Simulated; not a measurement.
All-electron atom: Al III in [Ne] 3s0.5 3p0.5 (fractional occupations, a model configuration). All-electron calculation, scalar-relativistic Kohn-Sham, SCAN, spin-polarised, spherical densities, finite nucleus; open shells are filled with parallel spins first; meta-GGA in the generalised Kohn-Sham scheme; Fermi nuclear charge, rms radius 3.061 fm. Program: a radial shooting solver on a logarithmic mesh with Libxc functionals.

X-ray form factor f0, the Fourier transform of the density (f0(0) = 11):

sin(theta)/lambda (1/angstrom),f0 (electrons)
0.05,10.819
0.1,10.350
0.15,9.743
0.2,9.115
0.25,8.511
0.3,7.927
0.4,6.784
0.5,5.686
0.6,4.701
0.8,3.219
1,2.337
1.25,1.766
1.5,1.485
2,1.194

Cost: the calculation behind this needed 0.23 s of wall time on one thread (processor not recorded).
